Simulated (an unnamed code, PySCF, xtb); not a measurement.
Constitutional and geometric isomers with formula C3H7N. Isolated molecules, 0 K electronic values unless said otherwise. One relaxed conformer stands for each flexible species; it need not be the lowest. Strings in code marks are SMILES.

Quantity: electronic energy of isomers of C3H7N relative to `C/C=C\N`, in kcal/mol.

Level 1: frozen-core CCSD(T)/cc-pVTZ // PBE0-D4/def2-TZVP (unnamed code)
Level 2: PBE-D3(BJ)/def2-TZVP // PBE0-D4/def2-TZVP (PySCF)
Level 3: HF/cc-pVTZ // PBE0-D4/def2-TZVP (unnamed code)
Level 4: GFN2-xTB (xtb)

| species | level 1 | level 2 | level 3 | level 4 |
|---|---|---|---|---|
| `C/C=N\C` | 4.52 | 6.06 | 4.10 | -4.95 |
| `C=NCC` (C–N–C–C torsion 122°) | 4.43 | 7.26 | 3.63 | -1.05 |
| `C=CNC` (C–C–N–C torsion 152°) | 7.89 | 7.71 | 6.17 | 0.04 |
